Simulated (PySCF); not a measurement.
# Fractional electron number in At⁺ (astatine, charge +1)

The 6p beta orbital of [Xe] 4f14 5d10 6s2 6p4 is emptied in steps (occupation f), with all orbitals relaxed, ending at [Xe] 4f14 5d10 6s2 6p3. Calculation: PySCF 2.14, in def2-SVP with the def2 core potential (60 electrons) (4s4p2d, 26 functions); a scalar-relativistic core potential. The exact energy is a straight line in f; departures are measured from the line between the end points of the same method.

```csv
f,UHF (eV),LDA (eV),PBE (eV),PBE0 (eV),r2SCAN (eV),LC-wPBE (eV),BHandHLYP (eV),wB97X (eV),TPSS (eV)
1,0.000,0.000,0.000,0.000,0.000,0.000,0.000,0.000,0.000
0.9,0.051,-0.373,-0.361,-0.259,-0.331,-0.022,-0.172,-0.076,-0.352
0.7,0.116,-0.872,-0.842,-0.604,-0.764,-0.049,-0.404,-0.185,-0.820
0.5,0.135,-1.039,-1.003,-0.717,-0.894,-0.056,-0.484,-0.232,-0.974
0.3,0.111,-0.873,-0.842,-0.601,-0.732,-0.044,-0.411,-0.204,-0.818
0.1,0.047,-0.374,-0.360,-0.257,-0.302,-0.017,-0.179,-0.087,-0.351
0,0.000,0.000,0.000,0.000,0.000,0.000,0.000,0.000,0.000
```

Problem. For PBE, how does the orbital energy at f = 1 compare with the removal energy?

Solution. −ε = 13.670 eV against a total-energy difference of 17.679 eV. By Janak's theorem ε = ∂E/∂f, so the gap between them reflects the curvature. Along the path −ε is 14.470 (f = 0.9), 16.075 (f = 0.7), 17.681 (f = 0.5), 19.285 (f = 0.3), 20.886 (f = 0.1) eV.

```csv
method,E(f=0) − E(f=1) (eV),−ε at f=1 (eV),−ε at f=0.5 (eV)
UHF,16.605,17.173,16.592
LDA,18.031,13.891,18.027
PBE,17.679,13.670,17.681
PBE0,17.678,14.798,17.687
r2SCAN,17.629,13.932,17.720
LC-wPBE,17.732,17.484,17.747
BHandHLYP,17.731,15.825,17.709
wB97X,17.935,17.112,17.875
TPSS,17.645,13.738,17.653
```

Reference removal energy between the ground levels: 17.88 ± 0.02 eV (semi-empirical (NIST evaluation); NIST Atomic Spectra Database, ionization energies). The calculation has no spin-orbit coupling. UHF lacks correlation.

Timing: 9 timed runs behind this needed 0.07 to 5 s of wall time each (median 2.4 s), on one thread of Arm Neoverse V2. The hosts were shared, so the times are rough.
